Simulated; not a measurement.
The same ligand exchange along the group B, Al, Ga, In.

Program: an electronic-structure code. Geometries: PBE0-D4/def2-TZVP. ΔE: electronic, gas phase. CBS: MP2 limit from def2 TZ/QZ plus the TZ coupled-cluster correction, frozen cores. This one scheme is used for every species. Elements past krypton have def2 core potentials. For Ga, In outer-core shells are correlated without core-valence functions, which leaves a few kJ/mol of doubt a bond. Scalar relativity is left out up to krypton. One conformer a species, not always the lowest.

Task: Order these by ΔE at CCSD(T)/CBS, lowest first. (Best estimate.)
A. `C[O][Al]([F])[F]` + CH₃SH → `C[S][Al]([F])[F]` + CH₃OH
B. `COB(F)F` + CH₃SH → `CSB(F)F` + CH₃OH
C. `C[O][Ga]([F])[F]` + CH₃SH → `C[S][Ga]([F])[F]` + CH₃OH
D. `C[O][In]([F])[F]` + CH₃SH → `C[S][In]([F])[F]` + CH₃OH

Result: D (-75.4 kJ/mol), C (-43.1 kJ/mol), A (+23.5 kJ/mol), B (+67.6 kJ/mol).

Largest T1 diagnostic: 0.017, for `C[O][In]([F])[F]`.

Wall-clock times of runs on species here: PBE0-D4/def2-TZVP vibrational analysis (10 runs), 7.5 s to 5.2 min each. They ran on 2 to 4 threads of various AMD EPYC, Arm Neoverse and Intel Xeon processors (where recorded), plus one NVIDIA H100 GPU for one of the runs. Some shared hosts and GPUs; development build.
